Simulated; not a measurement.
Values are calculated unless marked as measured or tabulated.
These are the eigenvalues of the occupied orbitals of an atom or ion with whole-number occupations (Ry). Code: a radial shooting solver on a logarithmic mesh with Libxc functionals. Model: Dirac Kohn-Sham, LDA (Slater exchange, VWN5 correlation), spin-unpolarised, spherical densities, point nucleus.

| orbital | eigenvalue |
|---|---|
| 1s1/2 | -9951.851 |
| 2s1/2 | -1907.373 |
| 2p1/2 | -1842.519 |
| 2p3/2 | -1455.348 |
| 3s1/2 | -493.4936 |
| 3p1/2 | -464.1156 |
| 3p3/2 | -373.4256 |
| 3d3/2 | -328.2672 |
| 3d5/2 | -310.5924 |
| 4s1/2 | -132.6843 |
| 4p1/2 | -119.2393 |
| 4p3/2 | -94.82574 |
| 4d3/2 | -73.85872 |
| 4d5/2 | -69.48397 |
| 4f5/2 | -41.83554 |
| 4f7/2 | -40.63614 |
| 5s1/2 | -32.90293 |
| 5p1/2 | -27.43167 |
| 5p3/2 | -21.17325 |
| 5d3/2 | -13.22969 |
| 5d5/2 | -12.29613 |
| 6s1/2 | -7.33554 |
| 6p1/2 | -5.65595 |
| 6p3/2 | -4.55937 |
| 5f5/2 | -3.64311 |
| 5f7/2 | -3.50740 |

Which element is it, and in what charge state? The configuration may be excited. Open shells, if any, fill j = l - 1/2 first.

Answer. Z = 98, californium, charge +4: Cf4+ in [Rn] 5f8. The list shows which subshells hold electrons but not how many an open one holds; the 1s level, -4975.9 hartree, gives Z - s = 99.8 by -(Z - s)^2/2, which with screening and relativity narrows Z to a few neighbours, and the depths of the outer levels then fix element, charge and occupations together.

Timing: the run behind this took 0.23 s (wall time) on one thread of Arm Neoverse V2. The host was shared with other jobs, which can slow a run.
